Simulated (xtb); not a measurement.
xtb was given this input:
```
$ xtb mol.xyz --gfn 2 --chrg 1 --gbsa methanol --json

# file mol.xyz
13

O      0.05586026    -0.68329506     0.10783272
C     -0.01267142     0.78735284     0.04115579
C      1.38355249    -1.24026318    -0.03569941
C     -1.46605047     1.19333821    -0.02607106
H      0.46194579     1.14755225     0.95586541
H      0.54921487     1.13949274    -0.82841198
H      1.30407869    -2.32340103     0.04514691
H      1.83952611    -0.96559385    -0.98766160
H      1.99255470    -0.86591714     0.78630868
H     -1.93476522     0.85317512    -0.94730704
H     -2.01811662     0.80424113     0.82553218
H     -1.53452893     2.27727882    -0.00067742
H     -0.53577495    -1.04303488    -0.58776898
```

What does this run give for the total energy, HOMO-LUMO gap, partial charges in atom order?


| Item | Result |
|---|---|
| total energy | -14.7024 Eh |
| HOMO-LUMO gap | 9.41 eV |
| partial charges in atom order | O1 -0.11, C2 0.03, C3 -0.05, C4 -0.15, H5 0.12, H6 0.11, H7 0.13, H8 0.12, H9 0.13, H10 0.08, H11 0.08, H12 0.09, H13 0.42 |
